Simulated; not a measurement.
Values are calculated unless marked as measured or tabulated.
At-, 86 electrons, occupied as [Rn]. Code: a radial shooting solver on a logarithmic mesh with Libxc functionals. Model: scalar-relativistic Kohn-Sham, PBE, spin-unpolarised, spherical densities, point nucleus; Watson sphere of charge +1 and radius 6.26 bohr.

Normalised radial functions P(r) = r R(r), r in bohr:

r              6s
0.003227   0.0822
0.005132   0.0942
0.008162   0.0896
0.01288    0.0517
0.02048   -0.0314
0.03257   -0.1266
0.05181   -0.1203
0.0824     0.0744
0.13       0.2007
0.2068    -0.1096
0.3288    -0.2420
0.523      0.3253
0.8318     0.2045
1.312     -0.6491
2.087     -0.7558
3.319     -0.2912
5.279     -0.0416
8.396     -0.0016

6s: eigenvalue -16.399 eV, 5 radial nodes at r = 0.0176, 0.0714, 0.184, 0.410, 0.930 bohr, <r> = 1.98 bohr, 90 % of the charge inside 2.88 bohr.

Cost: the calculation behind this took 0.29 s (wall time) on one thread (processor not recorded).
